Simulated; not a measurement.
Calculated with an electronic-structure code (gas phase, PBE0-D4/def2-TZVP geometries, no zero-point term in ΔE). CCSD(T)/CBS adds triple-zeta CCSD(T) − MP2 to the extrapolated MP2 energy (def2 sets, frozen cores). This one scheme is used for every species. DFT in def2-TZVPP. For Se outer-core shells are correlated without core-valence functions, which leaves a few kJ/mol of doubt a bond. Scalar relativity is left out up to krypton. One conformer a species, not always the lowest.

Consider the substitution at a C–C bond: `C=CC(C)=[Se]` + H₂Se → `C=CC(=[Se])[SeH]` + CH₄.

`C=CC(C)=[Se]`:

Cartesian coordinates in Å:
```
C 1.313 -0.290 -0.994
C -0.007 -0.120 -1.126
C -0.917 0.125 -0.026
C -0.371 0.198 1.361
Se -2.650 0.331 -0.355
H 1.807 -0.256 -0.030
H 1.939 -0.470 -1.859
H -0.462 -0.162 -2.110
H 0.375 0.996 1.436
H -1.163 0.385 2.082
H 0.135 -0.737 1.622
```

H₂Se:

```xyz
3

Se    0.083   -0.178    0.656
H    -0.821    0.734   -0.055
H     0.738   -0.556   -0.601
```

`C=CC(=[Se])[SeH]`:

```xyz
9

C    -1.221    1.006   -0.088
C    -0.103    0.364    0.246
C     0.384   -0.828   -0.438
Se   -0.397   -1.638   -1.818
Se    1.983   -1.575    0.197
H    -1.834    0.656   -0.912
H    -1.537    1.888    0.455
H     0.494    0.734    1.074
H     2.231   -0.606    1.283
```

CH₄:

```xyz
5

C     0.000    0.000    0.000
H     0.605   -0.853   -0.307
H    -0.605    0.338   -0.841
H     0.653    0.809    0.327
H    -0.652   -0.295    0.821
```

```csv
species,r2SCAN-D4 energy (Eh)
`C=CC(C)=[Se]`,-2557.50158
H₂Se,-2402.73617
`C=CC(=[Se])[SeH]`,-4919.74142
CH₄,-40.50108
```

Work out ΔE.

ΔE = (-4919.74142) + (-40.50108) − (-2557.50158) − (-2402.73617) = -0.00475 Eh = -12.5 kJ/mol. CCSD(T)/CBS gives -3.9 kJ/mol.

Largest T1 diagnostic among the species: 0.016.

In def2-TZVPP, CCSD(T) changes the Hartree–Fock value by −19.1 kJ/mol (the triples alone add −5.6 kJ/mol) and MP2 changes it by −29.6 kJ/mol. Leaving LDA and LC-ωPBE aside and taking each functional with its dispersion term where it has one, the values, not all of them listed here, spread over 19.1 kJ/mol, from BLYP-D4 to ωB97X-V. LDA lies +6.5 kJ/mol from PBE without D4. From r2SCAN to r2SCAN0 (25 % exact exchange), in def2-TZVPP and without D4, ΔE moves by +7.5 kJ/mol.

Wall-clock times of runs on species here (3 to 11 atoms): BLYP-D4/def2-TZVPP single point (4 runs), 0.25 to 2.7 s each; PBE0-D4/def2-TZVPP single point (4 runs), 0.25 to 4.6 s each; r2SCAN-D4/def2-TZVPP single point (4 runs), 0.6 to 6 s each; wB97X-V/def2-TZVPP single point (4 runs), 0.75 to 10 s each; PBE0-D4/def2-TZVP vibrational analysis (4 runs), 1.7 s to 3.8 min each; CCSD(T)/def2-TZVPP single point (4 runs), 0.55 s to 4.1 min each. They ran on 2 to 4 threads of various AMD EPYC, Arm Neoverse and Intel Xeon processors (where recorded). Some hosts were shared, and the program was a development build.
